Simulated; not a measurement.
`C=[C](N)[AlH2]`, charge 0, multiplicity 1.

Question: Give a relaxed structure at PBE0-D4/def2-TZVP (the Gaussian-basis code of the program). (Estimate.)

Answer: Computed: 
Cartesian coordinates in Å:
```
C -0.5292 -1.2623 -0.3834
C 0.1548 -0.1936 0.0711
N 1.4294 -0.2830 0.5918
Al -0.8476 1.4727 -0.0148
H -0.1064 -2.2665 -0.4133
H -1.5499 -1.1579 -0.7301
H 1.9859 0.5526 0.6159
H 1.9603 -1.1191 0.3991
H -0.1463 2.8486 0.3711
H -2.3510 1.4086 -0.5074
```
This is one stationary point; other conformers may exist.

Wall time of a run on this molecule: PBE0-D4/def2-TZVP vibrational analysis, 2.6 min. It ran on 2 threads of Arm Neoverse V1. Shared host; development build.
